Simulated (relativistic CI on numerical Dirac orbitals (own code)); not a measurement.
## O⁺ to Lv⁺: a trend down a group

Calculated at this level of theory: Dirac-Coulomb-Breit CI, KLI orbitals optimised for each configuration, model QED (radiative potential, 1s self-energy scaled to tabulated hydrogen-like ionisation energies), valence Slater integrals scaled by 0.85 (own radial code, finite nucleus).

Each species is treated in one configuration, given outside its closed core. Radial values are for the open shell of highest l, unscaled and averaged over j; ζ includes the Breit term. Labels give the leading LS character, summed over repeated terms.

```
Ion  Configuration  Its lowest level  LS weight (%)  Next level  E (cm⁻¹)    g_J  g√(J(J+1))  ζ (cm⁻¹)
 O⁺            2p3           4S°_3/2            100     2D°_5/2     25502  2.002        3.88     178.1
 S⁺            3p3           4S°_3/2            100     2D°_3/2     16025  2.002        3.88       475
Se⁺            4p3           4S°_3/2             99     2D°_3/2     14396  1.996        3.87      2191
Te⁺            5p3           4S°_3/2             94     2D°_3/2     11759  1.959        3.79      4751
Po⁺            6p3           4S°_3/2             54     2D°_3/2     17434  1.605        3.11     15090
Lv⁺            7p3                 ?              ?           ?         ?      ?           ?         ?
```

Task: Fill in the row of Lv⁺.

Result: Its lowest level J = 3/2 (mixed); LS weight (%) 45; Next level 4S°_3/2; E (cm⁻¹) 55548; g_J 1.385; g√(J(J+1)) 2.68; ζ (cm⁻¹) 43060.

With one configuration, terms of near-neutral atoms and ions can be 10 to 25 % off, and close levels can change places.

Time and hardware: 6 timed runs behind this took 0.04 to 0.19 s of wall time each (median 0.08 s), on one thread (processor not recorded).
